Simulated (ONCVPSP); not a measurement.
## Al: ONCV pseudisation with PBE, scalar-relativistic reference atom.

| Item | Value |
| --- | --- |
| Element | Al (Z = 13) |
| Generator | ONCVPSP 4.0.1 |
| Type | optimised norm-conserving Vanderbilt (ONCV) |
| Functional | PBE |
| Relativity | scalar-relativistic |
| Frozen core | [Ne] |
| Valence charge | 3 |
| Reference configuration | 3s2 3p1 |
| Partial waves | 3s: rc 1.50 bohr, ncon 4, nbas 8, qcut 4.8 1/bohr, 1 projector; 3p: rc 2.10 bohr, ncon 3, nbas 8, qcut 3.7 1/bohr, 2 projectors, debl 1.6 Ha |
| Local potential | polynomial inside 1.40 bohr (lpopt 4, dvloc0 3 Ha) |
| Core correction | none |

(1) Does this generation succeed?

## Answers

(1) No. ONCVPSP 4.0.1 stopped with "optimize: ERROR ps0norm > uunorm, code will stop": the continuity conditions at rc already need more norm inside rc than the all-electron wave has, so norm conservation cannot be met. It happened in the s channel.

The ONCVPSP run behind this lasted 0.2 s of wall time on one thread (processor not recorded).
